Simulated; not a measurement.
Relaxation of C3H13GaSi (18 atoms, charge 0, multiplicity 1), to a largest force component of 0.03 eV/Å in at most 50 steps.

Theory: RKS PBE/def2-SVP.

```xyz
18
Properties=species:S:1:pos:R:3:forces:R:3
Ga -0.086 0.323 -0.121 0.02 -0.06 -0.15
H -0.137 0.492 1.445 -0.05 0.54 0.19
C 1.708 0.182 -0.992 0.02 -0.01 -0.02
H 1.868 -0.903 -1.196 -0.01 0.03 0.00
H 1.636 0.649 -2.000 0.00 -0.01 0.02
C 2.884 0.758 -0.193 0.00 0.02 0.04
H 3.862 0.590 -0.698 -0.03 0.01 0.02
H 2.783 1.856 -0.043 0.01 -0.07 -0.01
H 2.958 0.307 0.821 0.00 0.02 -0.07
C -1.794 0.177 -1.126 -0.02 0.00 -0.01
H -2.445 -0.604 -0.680 0.01 0.02 -0.01
H -2.350 1.137 -1.051 0.01 -0.02 0.00
H -1.645 -0.055 -2.199 0.00 0.00 0.02
Si 0.134 -2.858 1.388 0.06 -0.72 -0.02
H -0.597 -3.459 0.219 0.01 0.00 0.01
H 1.591 -3.218 1.304 -0.01 0.00 0.00
H -0.454 -3.382 2.669 0.01 0.00 -0.01
H -0.010 -1.379 1.379 -0.03 0.24 -0.03
```

Q: Where does it end, and by what steps?

A: The run converged. The force dipped under the threshold on the way, but the program's further checks kept it going. After 15 steps the energy has fallen by 0.200 eV; H13 moved furthest, 0.94 Å.

```
step  energy less start (eV)  largest force component (eV/Å)  accepted
   0                  0.0000                           0.717       yes
   1                 -0.0993                           0.256       yes
   2                 -0.1467                           0.184       yes
   3                 -0.1646                           0.218       yes
   4                 -0.1735                           0.083       yes
   5                 -0.1800                           0.077       yes
   6                 -0.1684                           0.552        no
   7                 -0.1831                           0.120       yes
   8                 -0.1872                           0.116       yes
   9                 -0.1892                           0.202       yes
  10                 -0.1924                           0.102       yes
  11                 -0.1957                           0.025       yes
  12                 -0.1979                           0.100       yes
  13                 -0.1990                           0.048       yes
  14                 -0.1996                           0.022       yes
  15                 -0.2000                           0.015       yes
```

```xyz
18
Properties=species:S:1:pos:R:3
Ga -0.161 0.503 -0.067
H -0.228 1.409 1.244
C 1.618 0.176 -0.928
H 1.637 -0.863 -1.327
H 1.618 0.821 -1.837
C 2.852 0.464 -0.067
H 3.803 0.319 -0.625
H 2.853 1.507 0.313
H 2.899 -0.196 0.824
C -1.853 -0.021 -0.973
H -2.637 -0.308 -0.243
H -2.241 0.854 -1.537
H -1.714 -0.851 -1.695
Si 0.298 -2.661 1.160
H -0.258 -3.114 -0.156
H 1.790 -2.807 1.186
H -0.333 -3.424 2.289
H -0.041 -1.194 1.364
```

The run took 42 s on 4 threads of Arm Neoverse V1, on a shared host, peak memory 0.19 GiB.
